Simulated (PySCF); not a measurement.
Structure elucidation problem

An unknown has the formula C$_{4}$H$_{11}$FO$_{2}$Si. Its calculated NMR data are:

1H NMR (500 MHz, computed): δ 5.13 (m, 1H), 4.86 (s, 3H), 3.97 (m, 1H), 3.83 (s, 3H), 1.31 (d, 3H).

13C{1H} NMR (computed): δ 117.0 (CH), 73.3 (CH), 56.4 (CH3), 20.7 (CH3).

No solvent, one averaged value for each set of equivalent atoms, no relativistic terms, one conformer. NMR shieldings at PBE0/pcSseg-1/GIAO; coordinates at the GFN2-xTB level; PySCF 2.14.0 with density-fitted response routines.

δ = σ(ref) − σ, references computed at the same level: 1H (31.72 ppm), 13C (186.93 ppm) vs TMS.

Choose the structure that fits.
A. CO[Si](C)(CF)OC
B. CO[C@@H](F)[C@@H](C)O[SiH3]
C. CO[SiH](OC)[C@H](C)F
D. CC(C)(CF)O[SiH2]O
E. CC[Si](F)(OC)OC

Results:

B. 

The formula gives 0 degrees of unsaturation. 4 carbon signals for 4 carbons: no two carbons are equivalent. Carbon types of the structure: 2 × CH, 2 × CH3, leaving 3 H on heteroatoms. δC 117.0: sp3 CH bonded to F and O; 2 electronegative neighbours deshield it. δC 73.3: sp3 CH bonded to O; pulled downfield by the heteroatom. δC 56.4: methyl carbon bonded to O; the inductive effect lowers its shielding. δC 20.7: methyl carbon; saturated and bonded to C and H only. δH 3.83: hydrogen on a methyl carbon bonded to O; its carbon carries O, hence the downfield position.

The others: CC(C)(CF)O[SiH2]O would give 3 carbon signals, not 4; CO[Si](C)(CF)OC would give 3 carbon signals, not 4; CO[SiH](OC)[C@H](C)F has carbons computed at 91.5, 52.6, 52.5, 18.6, with a different DEPT pattern; CC[Si](F)(OC)OC would give 3 carbon signals, not 4.

Splittings by 19F in the carbon and heteronuclear signals aren't shown, as no couplings were computed. Shifts are as computed. Against solution values, carbons near 30 ppm lie about +3 ppm off and those near 130 ppm about +5 ppm. Of 1211 compounds with measured shifts, 218 miss one by over three times the rms of a fit or turn the order of signals round; such compounds aren't used in these exercises. No couplings were computed; multiplicities are counted from neighbouring protons, with m where these are inequivalent, close in shift, in a saturated or five-membered ring or joined by F or P, and br s for small geminal =CH2 splittings.

Cost: 5 timed runs behind this (PBE0/pcSseg-1 NMR shielding; inputs of 19 atoms) took 38 to 48 s of wall time each (median 45 s), on one thread of Arm Neoverse V1. The hosts were shared, so the times are rough.
